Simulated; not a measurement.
Results at the PBE0-D4/def2-TZVP geometry: HOMO–LUMO gap (PBE0/def2-TZVPP) 6.59 eV; size of the dipole moment (B3LYP/def2-TZVPP) 0.60 D; size of the dipole moment (ωB97M-V/def2-TZVPP) 0.63 D.

Each molecule was computed in one conformer, which needn't be the lowest.

(1) Which molecule gave them?
A. `C[CH](N)[SbH2]`
B. `C[N]([SiH3])[AlH][F]`
C. `B/C=C(/B)CF`
D. `O[SiH]1O[CH2][SnH2]1`

Answers

(1) D. The others give `B/C=C(/B)CF`: 5.58, 1.49, 1.58; `C[N]([SiH3])[AlH][F]`: 6.88, 2.06, 2.02; `C[CH](N)[SbH2]`: 5.81, 0.52, 0.40.

B3LYP here is the variant with VWN-RPA as its local correlation; programs differ in this.

Wall-clock times of runs on species here: PBE0-D4/def2-TZVP relaxation (4 runs), 25 to 47 s each. They ran on 4 threads of Arm Neoverse V1 or Arm Neoverse V2. Shared hosts; development build.
